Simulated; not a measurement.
Born–Oppenheimer molecular dynamics of C₂H₁₂BNSi₂ (18 atoms, charge 0, multiplicity 1). It starts from a relaxed structure.

All numbers below come from RKS PBE-D4/STO-3G.

```
ensemble                      : NVE (velocity Verlet)
time step                     : 0.5 fs
steps asked                   : 208
starting velocities drawn for : 500 K
seed                          : 568909
```

Frames 1 fs apart, positions in Å, forces in eV/Å.

Velocities at 30.0 fs (Å/ps):

```
B 6.08 -0.38 -2.01
C -1.94 1.91 1.42
Si 1.74 -0.35 -0.50
Si -2.80 -0.95 -0.32
N 1.81 -2.42 2.70
C 3.23 -3.76 -2.96
H -25.04 8.54 6.85
H -22.23 9.86 -6.85
H 0.78 13.27 11.10
H -25.79 5.74 -17.27
H -15.63 -11.33 23.13
H -0.73 12.30 11.66
H 19.12 11.17 14.89
H 16.24 -13.94 -10.35
H -19.56 4.86 5.11
H -14.17 30.46 1.79
H 8.08 6.57 0.65
H 2.76 18.42 -15.46
```

```xyz
18
Properties=species:S:1:pos:R:3:forces:R:3 time_fs=30.0 energy_less_start_eV=0.572 T=226
B 0.372 -0.942 -1.900 -0.46 -2.27 0.67
C 0.770 -1.060 -0.403 -0.09 1.23 0.46
Si 2.646 -0.939 -0.078 0.24 -0.45 -1.14
Si -0.060 0.404 0.564 -0.58 -1.46 0.99
N -1.855 0.269 0.427 1.03 -0.99 0.71
C -2.560 1.457 1.044 0.14 -2.31 -0.92
H 0.500 0.099 -2.401 0.06 0.36 -0.64
H -0.103 -1.947 -2.465 0.58 1.60 0.44
H 0.462 -1.965 0.154 -0.21 -0.16 -0.43
H 3.287 0.035 -0.949 -0.10 0.09 0.01
H 3.259 -2.242 -0.381 -0.20 0.30 0.16
H 2.956 -0.584 1.276 -0.05 0.10 0.60
H 0.219 1.762 0.227 0.94 0.76 -0.43
H 0.229 0.174 1.986 0.12 0.27 -0.23
H -1.992 0.270 -0.614 -0.85 0.43 -0.54
H -2.248 2.389 0.635 0.58 2.13 -0.51
H -2.444 1.436 2.126 0.18 0.05 0.73
H -3.596 1.290 0.785 -1.34 0.30 0.07
18
Properties=species:S:1:pos:R:3:forces:R:3 time_fs=31.0 energy_less_start_eV=0.432 T=292
B 0.378 -0.944 -1.902 -0.72 -1.96 0.69
C 0.768 -1.058 -0.402 0.07 1.31 0.33
Si 2.648 -0.939 -0.079 0.10 -0.20 -0.70
Si -0.063 0.403 0.564 -0.27 -1.00 0.74
N -1.853 0.266 0.430 0.77 -0.73 0.41
C -2.557 1.453 1.041 0.24 -0.88 -1.04
H 0.475 0.110 -2.397 0.15 0.21 -0.57
H -0.122 -1.929 -2.470 0.66 1.46 0.43
H 0.462 -1.953 0.163 -0.26 -0.35 -0.40
H 3.260 0.041 -0.966 -0.02 -0.01 0.06
H 3.242 -2.252 -0.357 -0.10 0.27 0.08
H 2.955 -0.571 1.290 -0.10 0.02 0.18
H 0.242 1.777 0.240 0.77 0.34 -0.34
H 0.246 0.161 1.975 0.06 0.25 -0.10
H -2.016 0.277 -0.612 -0.66 0.30 -0.36
H -2.260 2.428 0.635 0.38 0.81 -0.06
H -2.435 1.443 2.130 0.06 0.01 0.45
H -3.599 1.309 0.770 -1.11 0.15 0.22
18
Properties=species:S:1:pos:R:3:forces:R:3 time_fs=32.0 energy_less_start_eV=0.350 T=331
B 0.383 -0.947 -1.903 -0.80 -1.14 0.74
C 0.766 -1.054 -0.400 0.19 1.27 0.22
Si 2.650 -0.940 -0.080 -0.07 0.11 -0.24
Si -0.066 0.401 0.564 0.12 -0.41 0.41
N -1.850 0.263 0.433 0.36 -0.45 -0.12
C -2.553 1.448 1.036 -0.01 0.60 -0.96
H 0.452 0.122 -2.399 0.23 -0.11 -0.40
H -0.135 -1.898 -2.471 0.59 0.99 0.27
H 0.459 -1.944 0.168 -0.28 -0.46 -0.38
H 3.234 0.047 -0.983 0.06 -0.10 0.11
H 3.225 -2.259 -0.333 0.01 0.18 -0.01
H 2.953 -0.558 1.306 -0.16 -0.07 -0.26
H 0.273 1.794 0.249 0.53 -0.19 -0.23
H 0.263 0.151 1.963 0.00 0.22 0.06
H -2.046 0.287 -0.612 -0.37 0.14 0.03
H -2.268 2.475 0.634 0.18 -0.59 0.35
H -2.426 1.450 2.138 -0.08 -0.04 -0.01
H -3.613 1.331 0.757 -0.50 0.04 0.42
18
Properties=species:S:1:pos:R:3:forces:R:3 time_fs=33.0 energy_less_start_eV=0.392 T=311
B 0.388 -0.951 -1.903 -0.72 0.01 0.89
C 0.764 -1.050 -0.398 0.26 1.08 0.15
Si 2.652 -0.940 -0.081 -0.27 0.41 0.15
Si -0.069 0.399 0.565 0.54 0.15 0.11
N -1.847 0.259 0.436 -0.13 -0.17 -0.68
C -2.550 1.443 1.032 -0.49 1.74 -0.65
H 0.431 0.133 -2.404 0.32 -0.46 -0.19
H -0.142 -1.858 -2.469 0.35 0.27 -0.04
H 0.453 -1.939 0.170 -0.25 -0.46 -0.40
H 3.208 0.052 -0.998 0.14 -0.18 0.16
H 3.208 -2.264 -0.308 0.13 0.06 -0.09
H 2.949 -0.546 1.319 -0.19 -0.14 -0.61
H 0.309 1.810 0.257 0.28 -0.68 -0.14
H 0.280 0.143 1.951 -0.07 0.18 0.21
H -2.079 0.298 -0.613 -0.03 -0.04 0.43
H -2.274 2.516 0.637 0.10 -1.59 0.56
H -2.417 1.456 2.146 -0.19 -0.09 -0.46
H -3.632 1.352 0.748 0.22 -0.08 0.60
18
Properties=species:S:1:pos:R:3:forces:R:3 time_fs=34.0 energy_less_start_eV=0.516 T=252
B 0.391 -0.955 -1.903 -0.50 1.22 1.13
C 0.763 -1.045 -0.395 0.27 0.77 0.11
Si 2.653 -0.940 -0.082 -0.49 0.64 0.42
Si -0.072 0.398 0.565 0.93 0.58 -0.12
N -1.844 0.256 0.439 -0.60 0.09 -1.08
C -2.547 1.439 1.026 -0.95 2.42 -0.20
H 0.413 0.139 -2.411 0.42 -0.73 0.00
H -0.147 -1.815 -2.467 -0.02 -0.59 -0.44
H 0.446 -1.939 0.168 -0.18 -0.35 -0.44
H 3.184 0.056 -1.012 0.23 -0.23 0.18
H 3.192 -2.270 -0.285 0.24 -0.05 -0.17
H 2.944 -0.535 1.327 -0.20 -0.18 -0.82
H 0.347 1.819 0.263 0.04 -1.04 -0.08
H 0.297 0.136 1.942 -0.14 0.15 0.33
H -2.112 0.308 -0.609 0.30 -0.23 0.66
H -2.279 2.543 0.644 0.12 -2.11 0.56
H -2.411 1.462 2.150 -0.27 -0.14 -0.75
H -3.648 1.373 0.745 0.79 -0.22 0.70
18
Properties=species:S:1:pos:R:3:forces:R:3 time_fs=35.0 energy_less_start_eV=0.622 T=202
B 0.395 -0.958 -1.902 -0.30 2.13 1.34
C 0.761 -1.039 -0.393 0.25 0.38 0.09
Si 2.655 -0.940 -0.082 -0.71 0.74 0.52
Si -0.074 0.396 0.565 1.25 0.82 -0.24
N -1.842 0.252 0.441 -0.98 0.31 -1.23
C -2.545 1.438 1.020 -1.21 2.66 0.27
H 0.399 0.139 -2.418 0.52 -0.81 0.13
H -0.151 -1.777 -2.470 -0.36 -1.31 -0.76
H 0.436 -1.942 0.161 -0.09 -0.17 -0.48
H 3.161 0.057 -1.024 0.32 -0.26 0.18
H 3.178 -2.275 -0.263 0.31 -0.12 -0.23
H 2.937 -0.526 1.326 -0.16 -0.17 -0.86
H 0.386 1.819 0.268 -0.16 -1.22 -0.05
H 0.312 0.131 1.935 -0.21 0.13 0.38
H -2.143 0.317 -0.599 0.55 -0.40 0.64
H -2.283 2.550 0.657 0.21 -2.16 0.41
H -2.406 1.466 2.146 -0.30 -0.18 -0.80
H -3.658 1.391 0.749 1.06 -0.36 0.69
18
Properties=species:S:1:pos:R:3:forces:R:3 time_fs=36.0 energy_less_start_eV=0.633 T=196
B 0.398 -0.959 -1.899 -0.32 2.41 1.33
C 0.760 -1.032 -0.391 0.21 -0.02 0.06
Si 2.656 -0.940 -0.083 -0.92 0.70 0.47
Si -0.076 0.395 0.565 1.48 0.86 -0.23
N -1.840 0.248 0.442 -1.22 0.49 -1.08
C -2.543 1.438 1.015 -1.25 2.40 0.69
H 0.390 0.131 -2.424 0.61 -0.69 0.16
H -0.159 -1.752 -2.480 -0.46 -1.61 -0.81
H 0.426 -1.946 0.150 0.01 0.01 -0.50
H 3.142 0.055 -1.035 0.41 -0.26 0.16
H 3.167 -2.282 -0.243 0.35 -0.11 -0.27
H 2.928 -0.518 1.318 -0.10 -0.12 -0.73
H 0.424 1.807 0.273 -0.30 -1.21 -0.07
H 0.326 0.128 1.932 -0.29 0.13 0.36
H -2.168 0.322 -0.583 0.69 -0.53 0.35
H -2.284 2.536 0.674 0.37 -1.75 0.11
H -2.405 1.469 2.135 -0.29 -0.21 -0.59
H -3.657 1.407 0.759 0.99 -0.48 0.58
18
Properties=species:S:1:pos:R:3:forces:R:3 time_fs=37.0 energy_less_start_eV=0.574 T=223
B 0.401 -0.958 -1.895 -0.62 1.99 1.01
C 0.759 -1.026 -0.389 0.18 -0.36 0.01
Si 2.657 -0.940 -0.084 -1.10 0.52 0.26
Si -0.078 0.394 0.565 1.59 0.70 -0.11
N -1.839 0.245 0.442 -1.28 0.62 -0.69
C -2.543 1.441 1.010 -1.05 1.58 1.05
H 0.387 0.117 -2.429 0.68 -0.38 0.11
H -0.171 -1.742 -2.498 -0.23 -1.39 -0.51
H 0.415 -1.951 0.134 0.09 0.14 -0.45
H 3.127 0.051 -1.044 0.49 -0.23 0.13
H 3.159 -2.290 -0.226 0.34 -0.04 -0.29
H 2.918 -0.512 1.303 -0.01 -0.03 -0.45
H 0.458 1.783 0.277 -0.36 -1.01 -0.11
H 0.336 0.125 1.932 -0.38 0.13 0.29
H -2.187 0.321 -0.564 0.70 -0.60 -0.15
H -2.283 2.506 0.692 0.60 -0.84 -0.31
H -2.406 1.469 2.119 -0.24 -0.23 -0.15
H -3.647 1.417 0.774 0.58 -0.56 0.37
18
Properties=species:S:1:pos:R:3:forces:R:3 time_fs=38.0 energy_less_start_eV=0.551 T=234
B 0.403 -0.955 -1.891 -1.08 1.12 0.49
C 0.758 -1.020 -0.386 0.16 -0.62 -0.07
Si 2.658 -0.939 -0.084 -1.25 0.23 -0.06
Si -0.079 0.394 0.565 1.57 0.36 0.09
N -1.839 0.243 0.442 -1.21 0.70 -0.18
C -2.543 1.445 1.006 -0.70 0.26 1.35
H 0.390 0.099 -2.432 0.71 0.05 -0.02
H -0.185 -1.745 -2.520 0.21 -0.86 0.04
H 0.406 -1.954 0.114 0.15 0.19 -0.34
H 3.116 0.045 -1.052 0.56 -0.19 0.08
H 3.155 -2.298 -0.211 0.31 0.08 -0.29
H 2.909 -0.505 1.284 0.09 0.10 -0.06
H 0.490 1.750 0.280 -0.34 -0.64 -0.19
H 0.343 0.124 1.935 -0.46 0.15 0.18
H -2.200 0.315 -0.547 0.62 -0.63 -0.71
H -2.275 2.467 0.707 0.89 0.49 -0.80
H -2.410 1.467 2.101 -0.14 -0.23 0.39
H -3.631 1.423 0.793 -0.07 -0.57 0.10
18
Properties=species:S:1:pos:R:3:forces:R:3 time_fs=39.0 energy_less_start_eV=0.611 T=206
B 0.404 -0.952 -1.886 -1.48 0.19 -0.02
C 0.758 -1.015 -0.384 0.16 -0.76 -0.19
Si 2.658 -0.939 -0.084 -1.36 -0.09 -0.42
Si -0.079 0.393 0.565 1.44 -0.12 0.34
N -1.840 0.241 0.442 -1.08 0.73 0.23
C -2.544 1.449 1.003 -0.28 -1.09 1.56
H 0.400 0.081 -2.436 0.71 0.48 -0.18
H -0.197 -1.756 -2.542 0.64 -0.27 0.60
H 0.398 -1.955 0.091 0.16 0.15 -0.18
H 3.111 0.037 -1.059 0.60 -0.15 0.03
H 3.154 -2.305 -0.200 0.27 0.22 -0.29
H 2.900 -0.498 1.264 0.19 0.24 0.36
H 0.518 1.711 0.282 -0.25 -0.14 -0.30
H 0.345 0.124 1.940 -0.52 0.16 0.07
H -2.206 0.303 -0.536 0.51 -0.60 -1.10
H -2.259 2.434 0.714 1.12 1.77 -1.20
H -2.415 1.464 2.087 -0.02 -0.20 0.86
H -3.617 1.423 0.813 -0.78 -0.52 -0.18
18
Properties=species:S:1:pos:R:3:forces:R:3 time_fs=40.0 energy_less_start_eV=0.658 T=184
B 0.404 -0.948 -1.881 -1.70 -0.48 -0.44
C 0.757 -1.010 -0.382 0.16 -0.82 -0.33
Si 2.658 -0.938 -0.085 -1.42 -0.35 -0.71
Si -0.079 0.393 0.566 1.21 -0.65 0.59
N -1.842 0.239 0.442 -0.99 0.70 0.34
C -2.546 1.452 1.002 0.14 -1.67 1.59
H 0.417 0.068 -2.441 0.68 0.77 -0.30
H -0.203 -1.770 -2.558 0.92 0.19 1.01
H 0.391 -1.956 0.066 0.14 0.04 0.02
H 3.112 0.028 -1.065 0.62 -0.11 0.00
H 3.155 -2.310 -0.191 0.21 0.34 -0.27
H 2.893 -0.488 1.247 0.27 0.35 0.70
H 0.543 1.670 0.280 -0.10 0.42 -0.41
H 0.343 0.126 1.946 -0.55 0.17 -0.02
H -2.207 0.285 -0.536 0.46 -0.54 -1.13
H -2.232 2.417 0.710 1.07 2.20 -1.29
H -2.420 1.458 2.081 0.09 -0.15 1.07
H -3.609 1.417 0.832 -1.23 -0.39 -0.41
18
Properties=species:S:1:pos:R:3:forces:R:3 time_fs=41.0 energy_less_start_eV=0.600 T=212
B 0.403 -0.944 -1.876 -1.67 -0.72 -0.78
C 0.757 -1.006 -0.380 0.16 -0.85 -0.46
Si 2.657 -0.938 -0.086 -1.41 -0.48 -0.84
Si -0.079 0.392 0.566 0.95 -1.10 0.78
N -1.844 0.238 0.442 -0.96 0.62 0.11
C -2.547 1.454 1.001 0.50 -1.17 1.38
H 0.441 0.062 -2.450 0.63 0.81 -0.30
H -0.200 -1.782 -2.564 1.02 0.46 1.23
H 0.386 -1.955 0.041 0.11 -0.10 0.23
H 3.118 0.018 -1.072 0.60 -0.09 -0.02
H 3.158 -2.312 -0.185 0.17 0.40 -0.25
H 2.888 -0.476 1.237 0.31 0.39 0.83
H 0.568 1.634 0.274 0.05 0.90 -0.50
H 0.335 0.130 1.951 -0.55 0.17 -0.06
H -2.204 0.262 -0.546 0.50 -0.44 -0.76
H -2.196 2.421 0.694 0.58 1.48 -0.95
H -2.424 1.450 2.084 0.18 -0.07 0.90
H -3.613 1.409 0.846 -1.16 -0.21 -0.54
```

Of the whole run (104 fs, mean temperature of the second half 240 K): The conserved energy stayed within 0.31 meV per atom of its start (net change 0.2 meV per atom), so the integration is sound. The temperature averaged 0.48 of the 500 K drawn at the start: a run that starts near a minimum puts about half its kinetic energy into the potential. A run of 0.1 ps of so small a system gives no equilibrium averages. Limits of this set-up: minimal basis.

Time of the run: 9.5 min on 1 thread of Arm Neoverse V2, with other jobs on the host, peak memory 0.092 GiB.
